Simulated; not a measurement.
The numbers below are computed, except where a source is named.
Es+, 98 electrons, occupied as [Xe] 4f14 5d10 5f11 6s1 6p6 7s1 7p1 (not the ground configuration).

Level of theory: scalar-relativistic Kohn-Sham, HCTH/407, spin-polarised, spherical densities, finite nucleus; open shells are filled with parallel spins first (spin-orbit coupling, left out, can overturn this in heavy ions); Fermi nuclear charge, rms radius 5.85 fm (estimated from 0.836 A^(1/3) + 0.57 fm) (a radial shooting solver on a logarithmic mesh with Libxc functionals).

Energy parts (eV):
total: -919983.39
kinetic: 1117624.10
electron-nucleus: -2360477.74
Hartree: 338024.78
exchange-correlation: -15154.54

Orbitals (lengths in bohr, moments of r in powers of bohr; <r^-3> diverges for s and p1/2; r(90%) holds 90 % of the orbital's charge):
orbital,occ.,eigenvalue (eV),r(90%),<r^2>,<r^-3>,<1/r>
1s up,1,-138964.6,0.0228,0.0002115,-,140.8
1s down,1,-138964.4,0.0228,0.0002115,-,140.8
2s up,1,-26772.47,0.0802,0.003126,-,33.25
2s down,1,-26772.37,0.0802,0.003126,-,33.25
2p up,3,-21635.55,0.0799,0.002916,65320,26.56
2p down,3,-21635.46,0.0799,0.002916,65320,26.56
3s up,1,-6929.265,0.195,0.02005,-,12.16
3s down,1,-6928.745,0.195,0.02005,-,12.16
3p up,3,-5526.559,0.207,0.02218,16320,10.31
3p down,3,-5526.013,0.207,0.02217,16320,10.31
3d up,5,-4442.950,0.195,0.01858,1688,9.479
3d down,5,-4442.498,0.195,0.01858,1688,9.480
4s up,1,-1849.475,0.406,0.09101,-,5.335
4s down,1,-1849.074,0.406,0.09101,-,5.335
4p up,3,-1392.194,0.446,0.1084,4467,4.597
4p down,3,-1391.817,0.446,0.1084,4467,4.597
4d up,5,-979.2949,0.471,0.1172,427.5,4.149
4d down,5,-978.8733,0.471,0.1172,427.5,4.149
4f up,7,-558.6869,0.475,0.1113,98.45,3.812
4f down,7,-558.1168,0.475,0.1112,98.46,3.812
5s up,1,-434.5597,0.814,0.3731,-,2.464
5s down,1,-432.9705,0.813,0.3722,-,2.467
5p up,3,-288.3933,0.930,0.4812,1143,2.096
5p down,3,-286.3966,0.928,0.4793,1148,2.101
5d up,5,-147.8597,1.10,0.6507,91.44,1.759
5d down,5,-145.3861,1.10,0.6470,92.22,1.765
5f up,7,-20.1115,1.73,1.450,11.10,1.213
5f down,4,-17.3117,1.78,1.518,11.03,1.204
6s up,1,-73.3301,1.79,1.772,-,1.054
6p up,3,-38.4882,2.27,2.780,183.2,0.8231
6p down,3,-36.2542,2.31,2.886,174.2,0.8077
7s up,1,-12.4167,4.70,12.02,-,0.3795
7p up,1,-7.1677,6.21,21.06,18.73,0.2834

The highest occupied level is 7p up at -7.168 eV. The density falls to 0.001 e/bohr^3 at r = 5.01 bohr. The electron density at the nucleus is 1.255e+07 e/bohr^3 (large components only). Spin moment in Bohr magnetons: 6. Summed over all electrons, <r^2> = 82.14 bohr^2, which gives a Langevin (diamagnetic) susceptibility term of -65.1 x 10^-6 cm^3/mol. The spin density at the nucleus is 3419 e/bohr^3 (1s 7, 2s -0, 3s -14, 4s 12, 5s -48, 6s 3098, 7s 364).

Empty levels of this run are not shown, since the potential may be unsettled where no density lies.

Run time: the run behind this took 0.7 s (wall time) on one thread (processor not recorded).
